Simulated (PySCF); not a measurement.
Frontier orbitals and the lowest excitations

Species: InEt2(CCH), C6H11In.
Structure used (PBE0-D3(BJ)/def2-SVP), in Å, numbered top down from 1:
```xyz
18
C6H11In angstrom
In     0.168    0.199   -0.061
C      2.200   -0.129    0.631
C      2.368   -1.411    1.437
H      2.538    0.755    1.194
H      2.819   -0.160   -0.284
H      3.424   -1.595    1.700
H      1.804   -1.381    2.383
H      2.010   -2.293    0.882
C     -0.982    1.994   -0.470
C     -2.342    1.728   -1.102
H     -0.361    2.649   -1.105
H     -1.084    2.524    0.493
H     -2.908    2.661   -1.266
H     -2.251    1.228   -2.079
H     -2.966    1.073   -0.474
C     -0.903   -1.615   -0.407
C     -1.524   -2.649   -0.609
H     -2.067   -3.561   -0.786
```

Level of theory: TDDFT CAM-B3LYP/def2-SVPD, vertical, gas phase, core orbitals frozen in the response, def2 core potentials past Kr (PySCF). Spin–orbit coupling is left out.

Kohn–Sham orbitals with the atoms that hold most of them (Löwdin shares over 4%, at most four atoms; ? is withheld):

```tsv
orbital	ε (eV)	atoms
LUMO+2	1.54	In1 33%, C17 12%, C10 8%, C2 6%
LUMO+1	0.31	In1 64%, C9 5%, C2 5%
LUMO	-0.51	In1 56%, C16 12%, C17 7%, C9 7%
HOMO	?	?
HOMO-1	-9.07	?
HOMO-2	-9.11	C17 40%, C16 40%, In1 5%, H18 4%
HOMO-3	-9.38	In1 21%, C16 19%, C9 16%, C2 16%
```

Give the leading atoms of the HOMO.

C2 (bonded to C, In and 2 H) 22%; C9 (bonded to C, In and 2 H) 22%; In1 (bonded to 3 C) 15%; C10 (bonded to C and 3 H) 6%. By element: carbon 50% or more, indium 15%.

Give the leading atoms of the HOMO-1.

C16 (bonded to C and In) 45%; C17 (bonded to C and H) 45%; In1 (bonded to 3 C) 5%; H18 (bonded to C) 5%. By element: carbon 90% or more, indium 5%, hydrogen 5% or more.

What is the HOMO energy, and the HOMO–LUMO gap?

ε(HOMO) = -8.09 eV; the gap is 7.58 eV (0.2785 hartree).

How does S1 compare with the orbital gap of 7.58 eV?

S1 is at 4.30 eV (f = 0.0001), 3.28 eV below the gap, made of HOMO→LUMO (98%). Without the coupling terms of the response equations the lowest excitation would equal the gap.

Give energy, strength and leading configuration of S1, S2, S4 and S5, and follow the Löwdin shares of the leading atoms from the occupied to the empty orbital.

- S1 (4.30 eV, f 0.0001), HOMO→LUMO (98%): C2 22% → at most 8%, C9 22% → 7%, In1 15% → 56%, C16 at most 7% → 12%
- S2 (5.18 eV, f 0.0000), HOMO-2→LUMO (84%): C17 40% → 7%, C16 40% → 12%, In1 5% → 56%
- S4 (5.57 eV, f 0.041), HOMO-1→LUMO (74%): C16 45% → 12%, C17 45% → 7%, In1 5% → 56%
- S5 (5.87 eV, f 0.182), HOMO→LUMO+1 (94%): C2 22% → 5%, C9 22% → 5%, In1 15% → 64%

Löwdin shares depend on the basis, the more so with diffuse functions.

Time: 3.5 min wall, 2.7 min CPU (grids of density and orbitals included); peak memory 1.3 GiB. Hardware: one thread, AMD EPYC (x86_64) (shared host).

One conformer stands for the species.
